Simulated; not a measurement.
Reactions of `C#CC=C`.

Program: an electronic-structure code. Geometries: PBE0-D4/def2-TZVP. ΔE: electronic, gas phase. CCSD(T)/CBS adds triple-zeta CCSD(T) − MP2 to the extrapolated MP2 energy (def2 sets, frozen cores). This one scheme is used for every species. DFT in def2-TZVPP. Elements past krypton have def2 core potentials. For Se, Te outer-core shells are correlated without core-valence functions, which leaves a few kJ/mol of doubt a bond. Scalar relativity is left out up to krypton. Each species was taken in one conformer, which may not be the lowest.

```tsv
reaction	PBE-D4 (kcal/mol)	HF/CBS(def2) (kcal/mol)	ωB97M-V (kcal/mol)	PBE0-D4 (kcal/mol)	CCSD(T)/CBS(def2) (kcal/mol)
`C#CC=C` + `CC[SeH]` → `C=C[Se]CC` + `C#C`	7.0	10.1	6.0	7.4	5.2
`C#CC=C` + `C[SiH2][TeH]` → `C=C[Te][SiH2]C` + `C#C`	9.1	10.3	7.4	9.4	5.7
`C#CC=C` + `[SiH3][SeH]` → `C#C[Se][SiH3]` + `C=C`	9.0	9.3	7.9	9.1	7.8
`C#CC=C` + `CCO` → `C#COCC` + `C=C`	16.9	16.1	16.2	17.0	18.3
```

Largest T1 diagnostic: 0.013, for `C#C`.

Wall-clock times of runs on species here: PBE0-D4/def2-TZVP vibrational analysis (9 runs), 6 s to 3.7 min each. They ran on 2 to 4 threads of AMD EPYC 7R13 or Arm Neoverse V2 (where recorded), plus one NVIDIA H100 GPU for one of the runs. Some shared hosts and GPUs; development build.
